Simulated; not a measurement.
Bond stretch in OH (cation, charge +1), singlet (an excited spin state: the ground state is a triplet).

Computed with full CI/cc-pVTZ, frozen core.

### Question
Relative to R = 1.05 Å, what are the energies at R = 1.22, 1.31, 1.41, 2.79 Å?

### Answer
40.4 kJ/mol at 1.22 Å, 74.2 kJ/mol at 1.31 Å, 114.3 kJ/mol at 1.41 Å, 444.9 kJ/mol at 2.79 Å.

Also computed but left out beside FCI, since their determinant holds another spin at the minimum (<S²> over 0.7 above the pure value): UHF, UMP2, UCCSD, UCCSD(T), UKS-CAM-B3LYP, UKS-PBE, UKS-B3LYP/6-31G*, UKS-BP86/6-31G*, UKS-B3LYP/LANL2DZ, UKS-B3LYP/6-311+G**.
